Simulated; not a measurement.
ClCu (SMILES [Cl][Cu]), singlet, geometry from GFN2-xTB (such geometries of metal compounds can be far from the true shape).

The program was given this input:
Input:
```yaml
crystal:
  periodic: [false, false, false]
  atoms:
    - {symbol: Cu, position_ang: [-0.00000000, -0.00000000, -0.75781346]}
    - {symbol: Cl, position_ang: [0.00000000, 0.00000000, 1.29274060]}
basis:
  gaussian:
    orbitals: 6-31G__.json
hamiltonian:
  xc: cam_b3lyp
```
The basis file holds 6-31G** in the JSON format of the Basis Set Exchange.

### Question
What number of basis functions does the program with CAM-B3LYP/6-31G** give?

### Answer
55

### Question
Predict the total energy from CAM-B3LYP/6-31G**.

### Answer
-2100.502151 Ha
